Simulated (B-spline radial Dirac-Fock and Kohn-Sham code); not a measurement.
# Cross section and asymmetry of the 6s subshell of Sg³⁺

System: the Sg³⁺ ion, 1s2 2s2 2p6 3s2 3p6 3d10 4s2 4p6 4d10 4f14 5s2 5p6 5d10 5f14 6s2 6p6 6d3 (predicted ground configuration). The computed 6s threshold is 130.1 eV; without correlation, outer thresholds are uncertain by 1 to 2 eV. With an open shell the threshold is an average over the terms of the final ion.

Model: independent-particle photoionisation in a Dirac-Hartree-Slater potential with a Latter tail, all multipoles, thresholds from Dirac-Fock ΔSCF. Program: a radial atomic solver. Interchannel coupling and autoionising resonances are not included, so magnitudes near threshold are approximate.

Q: How do σ and β run from threshold to 400 eV kinetic energy?

A: The cross section shows no minimum in this range. It is largest at the lowest energy, 0.180 Mb. β ranges from -0.74 (at 66.9 eV) to 0.12.

| kinetic energy (eV) | σ (Mb) | β |
| --- | --- | --- |
| 1.5 | 0.180 | -0.40 |
| 2.3 | 0.177 | -0.41 |
| 3.7 | 0.172 | -0.42 |
| 5.7 | 0.165 | -0.44 |
| 9.0 | 0.155 | -0.47 |
| 14.0 | 0.141 | -0.51 |
| 21.9 | 0.122 | -0.58 |
| 34.2 | 0.0997 | -0.66 |
| 53.5 | 0.0763 | -0.73 |
| 83.7 | 0.0553 | -0.74 |
| 130.9 | 0.0384 | -0.63 |
| 204.6 | 0.0256 | -0.38 |
| 319.9 | 0.0165 | -0.05 |
